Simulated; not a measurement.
Reactions of `CB(F)C(O)S`.

Calculated with an electronic-structure code (gas phase, PBE0-D4/def2-TZVP geometries, no zero-point term in ΔE). CBS: MP2 limit from def2 TZ/QZ plus the TZ coupled-cluster correction, frozen cores. This one scheme is used for every species. DFT in def2-TZVPP. For Se outer-core shells are correlated without core-valence functions, which leaves a few kJ/mol of doubt a bond. Scalar relativity is left out up to krypton. One conformer a species, not always the lowest. Close contacts that the SMILES don't draw, and that count in the energies: S···B 2.43 Å in `CB(F)C(O)S`.

```
                                  reaction  B2PLYP (eV)  CCSD/CBS(def2) (eV)
  `CB(F)C(O)S` + CH₃SH → `CSC(O)S` + `CBF`         0.46                 0.43
`CB(F)C(O)S` + H₂Se → `CB(F)[SeH]` + `OCS`        -0.61                -0.64
     `CB(F)C(O)S` + NH₃ → `CB(N)F` + `OCS`        -1.24                -1.24
 `CB(F)C(O)S` + `C=N` → `C=NB(C)F` + `OCS`        -0.79                -0.75
```

Problem. Give the CCSD(T)/CBS values in the same order. (An estimate is asked.)

Solution. Computed: 0.43, -0.61, -1.17, -0.70 eV.

Largest T1 diagnostic: 0.013, for `C=NB(C)F`.

Wall-clock times of runs on species here (3 to 12 atoms): PBE0-D4/def2-TZVPP single point (11 runs), 0.35 to 7 s each; PBE0-D4/def2-TZVP vibrational analysis (9 runs), 4.5 s to 2.3 min each. They ran on 2 to 4 threads of various AMD EPYC and Intel Xeon processors (where recorded). Some hosts were shared, so the times are rough. The program was a development build.
